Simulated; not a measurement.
A set of 12 reactions (isomerisation), with CCSD(T)/CBS values in kJ/mol:

```csv
reaction,ΔE
`CCCCCCCC=O` → `CCCCC(C=O)CC`,-0.9
`F/C=[CH]\[GeH2][F]` → `F[C@H]1[CH2][Ge@@H]1[F]`,93.9
`[SiH3]OCCCl` → `OCC[SiH2]Cl`,-66.6
`COBF` → `OCBF`,149.5
`CC1O/C1=C/F` → `C#CCOCF`,-14.0
`O[SiH2][SiH]1CO1` → `O[SiH]1C[SiH2]O1`,-330.1
`[SiH3]CC1C[SiH2]1` → `[SiH3]C[SiH]1CC1`,-52.7
`FC1=N[SiH2]C1` → `C[SiH](F)C#N`,-256.6
`F/C=C1/C[SiH2]1` → `FC1C=C[SiH2]1`,-70.7
`O1[SiH2][SiH2][SiH2]1` → `O[SiH]1[SiH2][SiH2]1`,164.3
`FC1=N[SiH2]C1` → `N#C[SiH2]CF`,5.3
`C=C[O][SnH3]` → `C[C](=O)[SnH3]`,13.9
```

Program: an electronic-structure code. Geometries: PBE0-D4/def2-TZVP. ΔE: electronic, gas phase. CCSD(T)/CBS is the MP2 limit (def2-TZVPP, def2-QZVPP) plus CCSD(T) − MP2 in def2-TZVPP, frozen cores. This one scheme is used for every species. Double bonds are as drawn, so ΔE can hold a change between cis and trans. Functionals use def2-TZVPP. B3LYP here is the variant with VWN-RPA as its local correlation; programs differ in this. Elements past krypton have def2 core potentials. For Ge, Sn outer-core shells are correlated without core-valence functions, which leaves a few kJ/mol of doubt a bond. Scalar relativity is left out up to krypton. One conformer a species, not always the lowest.

Problem. Give the mean, mean absolute and largest difference (level minus CCSD(T)/CBS, kJ/mol) for: r2SCAN-D4, PBE0-D4, B3LYP-D4, ωB97X-V, ωB97M-V, PBE, PBE0, SCS-MP2/def2-TZVPP, CCSD/def2-TZVPP, CCSD(T)/def2-TZVPP, HF/def2-QZVPP, MP2/def2-QZVPP, MP2/CBS(def2), CCSD/CBS(def2). (Estimate.)

Solution. Computed: 
| level | mean | mean absolute | largest |
| --- | --- | --- | --- |
| r2SCAN-D4 | 7.2 | 12.2 | 29.9 |
| PBE0-D4 | 7.7 | 16.1 | 45.2 |
| B3LYP-D4 | 5.1 | 6.9 | 16.9 |
| ωB97X-V | 5.9 | 7.7 | 27.7 |
| ωB97M-V | 3.5 | 5.6 | 19.0 |
| PBE | 9.2 | 21.1 | 46.3 |
| PBE0 | 7.7 | 16.4 | 44.1 |
| SCS-MP2/def2-TZVPP | -0.9 | 7.1 | -16.0 |
| CCSD/def2-TZVPP | 0.1 | 3.7 | 9.9 |
| CCSD(T)/def2-TZVPP | 0.9 | 2.7 | 7.0 |
| HF/def2-QZVPP | 0.8 | 17.2 | 40.1 |
| MP2/def2-QZVPP | -1.6 | 4.1 | -13.4 |
| MP2/CBS(def2) | -2.1 | 4.5 | -14.4 |
| CCSD/CBS(def2) | -0.8 | 2.6 | -5.4 |

The largest T1 diagnostic in the set is 0.015, for `C[C](=O)[SnH3]` (customary mark 0.02).

CCSD(T)/CBS is a level of theory with its own doubt, and the functionals carry their triple-zeta basis error, so these figures describe this set and don't rank the functionals.

Wall times of runs on species here (8 to 25 atoms): PBE0-D4/def2-TZVPP single point (23 runs), 0.8 to 8.5 s each on 2 to 4 threads, plus one NVIDIA H100 GPU for 2 of the runs; CCSD(T)/def2-QZVPP single point, 6.5 s on one NVIDIA H100 GPU, with 2 threads; MP2/def2-QZVPP single point (22 runs), 6 to 60 s each on 2 to 4 threads, plus one NVIDIA H100 GPU for 2 of the runs; PBE0-D4/def2-TZVP vibrational analysis (8 runs), 1.7 to 6 min each on 2 to 4 threads. They ran on various AMD EPYC, Arm Neoverse and Intel Xeon processors (where recorded). Some hosts and some GPUs were shared, so the times are rough. The program was a development build.
